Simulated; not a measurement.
The actinium ion Ac2+, 87 electrons, occupied as [Rn] 7s1.

All-electron calculation, scalar-relativistic Kohn-Sham, BLYP, spin-unpolarised, spherical densities, finite nucleus; Fermi nuclear charge, rms radius 5.6697 fm. Program: a radial shooting solver on a logarithmic mesh with Libxc functionals.

Energy parts (hartree):
total: -25692.0545
kinetic: 29792.3195
electron-nucleus: -64627.7770
Hartree: 9588.8157
exchange-correlation: -445.4127

Orbitals (lengths in bohr, moments of r in powers of bohr):
| orbital | occ. | eigenvalue (hartree) | <1/r> |
|---|---|---|---|
| 1s | 2 | -3932.646 | 115.7 |
| 2s | 2 | -726.5179 | 27.25 |
| 2p | 6 | -610.5859 | 23.16 |
| 3s | 2 | -181.5597 | 10.07 |
| 3p | 6 | -149.0748 | 8.909 |
| 3d | 10 | -119.3454 | 8.297 |
| 4s | 2 | -45.48507 | 4.380 |
| 4p | 6 | -34.85431 | 3.884 |
| 4d | 10 | -23.63578 | 3.506 |
| 4f | 14 | -11.56526 | 3.154 |
| 5s | 2 | -10.15732 | 1.943 |
| 5p | 6 | -6.94613 | 1.680 |
| 5d | 10 | -3.45420 | 1.372 |
| 6s | 2 | -1.99603 | 0.8223 |
| 6p | 6 | -1.23455 | 0.6613 |
| 7s | 1 | -0.53995 | 0.3411 |

The highest occupied level is 7s at -14.693 eV. The electron density at the nucleus is 5.312e+06 e/bohr^3 (large components only). Summed over all electrons, <r^2> = 67.99 bohr^2, which gives a Langevin (diamagnetic) susceptibility term of -53.8 x 10^-6 cm^3/mol.

Timing: the run behind this took 0.22 s of wall time on one thread (processor not recorded).
